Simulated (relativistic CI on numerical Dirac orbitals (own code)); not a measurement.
## Forbidden lines of Cf50+

These numbers are calculated, not measured: Dirac-Coulomb-Breit CI, orbitals from a KLI potential per configuration, model QED (radiative potential, 1s self-energy scaled to tabulated hydrogen-like ionisation energies), unscaled Slater integrals (own radial code, finite nucleus).

Configurations in the expansion (outside the closed core [Ar] 3d10): 4s2 4p6 4d10 4f2, 4s2 4p6 4d9 4f3, 4s2 4p5 4d10 4f3, 4s2 4p6 4d10 4f 5s, 4s2 4p6 4d10 4f 5p, 4s 4p6 4d10 4f3, 4s2 4p6 4d10 5s2, 4s2 4p6 4d9 4f2 5s, 4s2 4p6 4d10 4f 5d, 4s2 4p6 4d10 5s 5p, 4s2 4p6 4d9 4f 5s2, 4s2 4p6 4d10 5p2, 4s2 4p6 4d10 5s 5d, 4s2 4p6 4d10 4f 5f, 4s2 4p6 4d9 4f2 5p, 4p6 4d10 4f4. Levels of other configurations are missing.

```csv
λ vac (nm),Lower,Upper,Type,A (s⁻¹),gf,Branching (%)
3.6127,4s2 4p6 4d10 4f2 1I_6 [7],4s2 4p6 4d9 4f3 3K°_8 [121],M2,3.83e+04,1.27e-07,31.1
3.7273,4s2 4p6 4d10 4f2 1I_6 [7],4s2 4p6 4d9 4f3 3K°_8 [83],M2,4.58e+03,1.62e-08,31.8
3.8656,4s2 4p6 4d10 4f2 1I_6 [7],4s2 4p6 4d9 4f3 3L°_8 [56],M2,1.39e+03,5.31e-09,14.1
36.851,4s2 4p6 4d10 4f2 3P_1 [9],4s2 4p6 4d10 4f2 1S_0 [13],M1,2.73e+05,5.55e-06,99.8
41.787,4s2 4p6 4d10 4f2 3F_3 [6],4s2 4p6 4d10 4f2 3P_2 [12],M1,3.46e+04,4.53e-06,25.1
42.067,4s2 4p6 4d10 4f2 3F_2 [2],4s2 4p6 4d10 4f2 3P_1 [9],M1,1.13e+04,8.98e-07,29.4
43.961,4s2 4p6 4d9 4f3 5L°_8 [35],4s2 4p6 4d9 4f3 3K°_8 [110],M1,3.16e+04,1.56e-05,27.4
45.829,4s2 4p6 4d9 4f3 5K°_7 [36],4s2 4p6 4d9 4f3 3K°_8 [110],M1,8.92e+03,4.77e-06,7.7
47.469,4s2 4p6 4d9 4f3 3M°_9 [43],4s2 4p6 4d9 4f3 3K°_8 [121],M1,1.52e+04,8.70e-06,12.3
48.368,4s2 4p6 4d10 4f2 3F_2 [2],4s2 4p6 4d10 4f2 3P_2 [8],M1,5.88e+04,1.03e-05,97.6
49.474,4s2 4p6 4d9 4f3 3L°_7 [18],4s2 4p6 4d9 4f3 3L°_8 [56],M1,6.26e+03,3.91e-06,63.2
49.860,4s2 4p6 4d10 4f2 3H_5 [4],4s2 4p6 4d10 4f2 3F_4 [11],M1,7.86e+03,2.64e-06,6.1
50.194,4s2 4p6 4d10 4f2 3H_5 [4],4s2 4p6 4d10 4f2 3H_6 [10],M1,1.06e+05,5.23e-05,87.6
50.915,4s2 4p6 4d9 4f3 3L°_7 [49],4s2 4p6 4d9 4f3 3K°_8 [121],M1,8.83e+03,5.83e-06,7.2
51.815,4s2 4p6 4d10 4f2 3H_4 [1],4s2 4p6 4d10 4f2 3F_3 [6],M1,3.68e+03,1.04e-06,5.7
52.098,4s2 4p6 4d9 4f3 3I°_7 [51],4s2 4p6 4d9 4f3 3K°_8 [121],M1,9.72e+03,6.72e-06,7.9
52.651,4s2 4p6 4d10 4f2 3H_4 [1],4s2 4p6 4d10 4f2 1G_4 [5],M1,3.39e+04,1.27e-05,99.8
52.694,4s2 4p6 4d9 4f3 3M°_9 [43],4s2 4p6 4d9 4f3 3K°_8 [110],M1,1.35e+04,9.56e-06,11.7
53.965,4s2 4p6 4d9 4f3 3M°_10 [48],4s2 4p6 4d9 4f3 3N°_11 [117],M1,3.85e+04,3.86e-05,98.7
54.359,4s2 4p6 4d10 4f2 3P_2 [8],4s2 4p6 4d10 4f2 3P_2 [12],M1,8.05e+04,1.78e-05,58.3
54.745,4s2 4p6 4d9 4f3 5K°_7 [36],4s2 4p6 4d9 4f3 5K°_8 [95],M1,1.10e+05,8.43e-05,86.2
55.232,4s2 4p6 4d9 4f3 3L°_8 [56],4s2 4p6 4d9 4f3 3K°_8 [121],M1,2.74e+04,2.13e-05,22.2
55.804,4s2 4p6 4d10 4f2 1G_4 [5],4s2 4p6 4d10 4f2 3F_4 [11],M1,5.57e+04,2.34e-05,43.3
56.775,4s2 4p6 4d10 4f2 3F_3 [6],4s2 4p6 4d10 4f2 3F_4 [11],M1,6.46e+04,2.81e-05,50.2
56.975,4s2 4p6 4d9 4f3 3L°_7 [49],4s2 4p6 4d9 4f3 3K°_8 [110],M1,4.68e+04,3.88e-05,40.7
58.460,4s2 4p6 4d9 4f3 3I°_7 [51],4s2 4p6 4d9 4f3 3K°_8 [110],M1,5.21e+03,4.54e-06,4.5
59.323,4s2 4p6 4d10 4f2 3H_4 [1],4s2 4p6 4d10 4f2 3H_5 [4],M1,1.00e+05,5.83e-05,100.0
59.504,4s2 4p6 4d9 4f3 5L°_8 [35],4s2 4p6 4d9 4f3 5L°_9 [87],M1,1.26e+05,1.27e-04,87.9
64.746,4s2 4p6 4d9 4f3 3M°_9 [43],4s2 4p6 4d9 4f3 5L°_10 [96],M1,3.32e+04,4.38e-05,47.4
64.926,4s2 4p6 4d9 4f3 5K°_7 [36],4s2 4p6 4d9 4f3 3K°_8 [83],M1,5.77e+03,6.20e-06,40.1
65.361,4s2 4p6 4d10 4f2 3P_1 [9],4s2 4p6 4d10 4f2 3P_2 [12],M1,2.24e+04,7.16e-06,16.2
65.721,4s2 4p6 4d9 4f3 1L°_8 [63],4s2 4p6 4d9 4f3 5K°_9 [124],M1,2.29e+04,2.82e-05,26.5
66.049,4s2 4p6 4d10 4f2 3F_2 [2],4s2 4p6 4d10 4f2 3F_3 [6],M1,6.12e+04,2.80e-05,94.3
67.053,4s2 4p6 4d9 4f3 1L°_8 [63],4s2 4p6 4d9 4f3 3K°_8 [121],M1,1.57e+04,1.80e-05,12.7
71.289,4s2 4p6 4d9 4f3 3M°_10 [48],4s2 4p6 4d9 4f3 5L°_10 [96],M1,3.62e+04,5.79e-05,51.7
74.173,4s2 4p6 4d9 4f3 3L°_7 [18],4s2 4p6 4d9 4f3 5L°_8 [35],M1,7.72e+04,1.08e-04,100.0
76.712,4s2 4p6 4d9 4f3 3M°_9 [43],4s2 4p6 4d9 4f3 5L°_9 [87],M1,1.68e+04,2.82e-05,11.7
77.975,4s2 4p6 4d9 4f3 1L°_8 [63],4s2 4p6 4d9 4f3 3K°_8 [110],M1,7.21e+03,1.12e-05,6.3
79.141,4s2 4p6 4d10 4f2 1I_6 [7],4s2 4p6 4d10 4f2 3H_6 [10],M1,1.51e+04,1.84e-05,12.4
79.220,4s2 4p6 4d10 4f2 3P_0 [3],4s2 4p6 4d10 4f2 3P_1 [9],M1,2.67e+04,7.55e-06,69.7
80.239,4s2 4p6 4d9 4f3 3L°_8 [56],4s2 4p6 4d9 4f3 5K°_8 [95],M1,1.33e+04,2.18e-05,10.4
83.678,4s2 4p6 4d9 4f3 3L°_9 [72],4s2 4p6 4d9 4f3 5K°_9 [124],M1,2.29e+04,4.57e-05,26.5
111.16,4s2 4p6 4d9 4f3 5K°_7 [36],4s2 4p6 4d9 4f3 1L°_8 [63],M1,3.08e+03,9.71e-06,55.8
137.23,4s2 4p6 4d10 4f2 3H_5 [4],4s2 4p6 4d10 4f2 1I_6 [7],M1,3.43e+03,1.26e-05,99.8
172.30,4s2 4p6 4d9 4f3 5K°_7 [36],4s2 4p6 4d9 4f3 3L°_8 [56],M1,2.11e+03,1.60e-05,21.3
```

Terms are leading LS components. Brackets give the number of a level in order of energy, since labels repeat. The list gives strong lines, with weight on those to low levels, among the lowest 200 of 1766 levels, so that lines to higher ones, which can be the strongest, are missing. Levels whose partners in the same complex of configurations lie outside the list can be far off, and so can their lines. Rates are taken at the computed energies, electric ones in the length gauge.

At this charge energies of transitions that change n are usually good to better than 1 %, and those within a shell (Δn = 0) to a few per cent.

LS names give the leading component of a level, which can be under half, so a name can repeat, a term be missing and a line seem to break the LS rules.

Cost: the calculation behind this took 1.1 s (wall time) on one thread (processor not recorded).
